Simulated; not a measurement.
Reactions of CH4AlFO (`C[O][AlH][F]`).

Calculated with an electronic-structure code (gas phase, PBE0-D4/def2-TZVP geometries, no zero-point term in ΔE). CBS: MP2 limit from def2 TZ/QZ plus the TZ coupled-cluster correction, frozen cores. This one scheme is used for every species. Elements past krypton have def2 core potentials. For Br, In outer-core shells are correlated without core-valence functions, which leaves a few kJ/mol of doubt a bond. Scalar relativity is left out up to krypton. One conformer a species, not always the lowest.

(1) Order these by ΔE at CCSD(T)/CBS, lowest first. (Best estimate.)
A. `C[O][AlH][F]` + `[OH][In]([SH])[O][SiH3]` → `C[O][Al]([F])[O][SiH3]` + `[OH][InH][SH]`
B. `C[O][AlH][F]` + `C#CC(C)(F)Cl` → `C#[C][AlH][F]` + `COC(C)(F)Cl`
C. `C[O][AlH][F]` + `C=CCCO` → `C=[CH][AlH][F]` + `COCCO`
D. `C[O][AlH][F]` + `F[SiH2][SiH](F)Br` → `C[O][Al]([F])[Br]` + `F[SiH2][SiH2]F`
E. `C[O][AlH][F]` + `N=C=O` → `O=C=[N][AlH][F]` + CH₃OH
F. `C[O][AlH][F]` + NH₃ → `C[O][AlH][NH2]` + H–F
G. `C[O][AlH][F]` + `OB1SC1F` → `C[O][Al]([OH])[F]` + `FC1BS1`

Largest T1 diagnostic: 0.018, for `N=C=O`.

## Answers

(1) A (-104.7 kJ/mol), D (-52.5 kJ/mol), G (-27.3 kJ/mol), E (-7.9 kJ/mol), B (+74.3 kJ/mol), F (+98.3 kJ/mol), C (+161.5 kJ/mol).

Wall-clock times of runs on species here: PBE0-D4/def2-TZVP vibrational analysis (15 runs), 1.2 s to 8.4 min each. They ran on 2 to 4 threads of various AMD EPYC, Arm Neoverse and Intel Xeon processors (where recorded). Some shared hosts; development build.
